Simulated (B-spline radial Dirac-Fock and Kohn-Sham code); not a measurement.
These are calculated numbers from a B-spline atomic structure program; the model is Dirac-Fock (average of configuration) total-energy differences with a finite nucleus, the Breit interaction including its frequency dependence, and self-energy and vacuum-polarisation corrections. Free neutral atoms.

Problem. Order these X-ray lines by photon energy, lowest first.
A. Lu Mα2
B. As Lβ3
C. Pb Mα2
D. Tl Mβ
E. Po Mγ
F. Cd Lℓ

Solution. B (1392.5 eV), A (1583.0 eV), C (2343.4 eV), D (2364.5 eV), F (2765.1 eV), E (2824.9 eV).
